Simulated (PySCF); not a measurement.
**Optical rotation: `C=C1[C@@H](CC)[C@H]1[SiH2]O`, C$_{6}$H$_{12}$OSi**

Geometry (Å), atoms numbered from 1 in this order:
```xyz
20

C     1.8297    1.1667    0.8609
C     0.8355    0.9752    0.0315
C     0.2172    0.1643   -1.0154
C    -0.2235   -1.2562   -0.7376
C     0.9341   -2.2329   -0.9216
C    -0.5093    1.3646   -0.4071
Si   -1.9698    1.1820    0.7801
O    -1.5377    0.3949    2.1364
H     1.8326    1.9811    1.5694
H     2.7048    0.5360    0.8538
H     0.5982    0.2981   -2.0248
H    -1.0385   -1.5206   -1.4168
H    -0.6022   -1.3294    0.2827
H     1.7441   -1.9869   -0.2390
H     0.6105   -3.2521   -0.7238
H     1.3176   -2.1858   -1.9389
H    -0.5603    2.2357   -1.0514
H    -2.4303    2.5372    1.0980
H    -3.0214    0.3210    0.2572
H    -0.7364    0.6179    2.6032
```

The calculation used TDDFT BHandHLYP/def2-SVPD circular dichroism and optical rotation, one conformer, gas phase in PySCF. Geometry: GFN2-xTB.

The molecule is flexible and this is one conformer; a measurement averages over conformers. States above about 8.5 eV (minus the energy of the highest occupied orbital) lie near or above the ionisation threshold and depend on the basis.

Stereocentres: C3 R, C6 R.

(1) What is the specific rotation at 633, 589.3, 546, 436, 405, 365, 355 nm?

(2) And for the mirror image at 589.3 nm?

(3) What is the molar rotation [Φ] = [α]·M/100 of the geometry above at 589.3 nm?

Results:

(1) [α] in deg dm⁻¹ (g/mL)⁻¹:
| λ (nm) | origin-invariant length gauge | modified velocity gauge | length gauge (centre of mass) | isotropic polarisability (au) |
| --- | --- | --- | --- | --- |
| 633 | -199.9 | -195.0 | -199.2 | 99.6 |
| 589.3 | -235.8 | -230.0 | -235.0 | 100.0 |
| 546 | -282.3 | -275.4 | -281.5 | 100.5 |
| 436 | -497.1 | -485.1 | -495.8 | 102.5 |
| 405 | -607.7 | -593.2 | -606.2 | 103.5 |
| 365 | -822.0 | -802.6 | -820.2 | 105.2 |
| 355 | -895.2 | -874.1 | -893.3 | 105.7 |

(2) +235.8 deg dm⁻¹ (g/mL)⁻¹ (origin-invariant length gauge): the same size and the opposite sign.

(3) With M = 128.25 g/mol, -302.4 deg cm² dmol⁻¹ (origin-invariant length gauge).

The first excitation lies at 6.61 eV (188 nm) with R = -73.2 × 10⁻⁴⁰ esu² cm² (velocity form).

Timing: the PySCF run behind this (20 atoms in its input) took 96 s of wall time on one thread of Arm Neoverse V2, with a peak memory of 1.2 GiB. The host was shared with other jobs.
